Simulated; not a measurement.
Results of a calculation; reference values are marked as such.
Orbital eigenvalues (eV) of neutral einsteinium, [Rn] 5f11 7s2, at several levels of relativity; Dirac values are averaged over j with weights 2j + 1. Spin-unpolarised spherical Kohn-Sham, PBEsol, point nucleus unless stated (finite: rms radius 5.8505 fm), a radial shooting solver on a logarithmic mesh with Libxc functionals. A level marked "c x" has the speed of light scaled by that factor and shares open shells by 2j + 1; other Dirac levels either fill j = l - 1/2 first or share by 2j + 1.

| shell | non-rel. | scalar-rel. | Dirac, low j first | Dirac, 2j+1 shares, finite nucleus | change of magnitude, last against first (%) |
|---|---|---|---|---|---|
| 3d | -4426.6 | -4417.9 | -4399.2 | -4400.2 | -0.60 |
| 4s | -1385.1 | -1835.9 | -1826.5 | -1822.1 | +31.55 |
| 4p | -1239.5 | -1373.9 | -1403.2 | -1403.6 | +13.24 |
| 4d | -966.78 | -961.01 | -956.46 | -957.00 | -1.01 |
| 4f | -585.70 | -540.63 | -537.14 | -537.63 | -8.21 |
| 5s | -299.58 | -419.68 | -417.10 | -416.13 | +38.91 |
| 5p | -240.50 | -272.03 | -279.80 | -280.09 | +16.46 |
| 5d | -135.73 | -131.42 | -130.52 | -130.82 | -3.62 |
| 6s | -38.649 | -58.252 | -57.803 | -57.670 | +49.21 |
| 6p | -22.794 | -24.586 | -26.061 | -26.141 | +14.68 |
| 5f | -13.125 | -4.5552 | -4.2625 | -4.4413 | -66.16 |
| 7s | -3.3336 | -4.0386 | -4.0529 | -4.0480 | +21.43 |

Cost: 4 timed runs behind this took 0.15 to 0.25 s of wall time each, on one thread (processor not recorded).
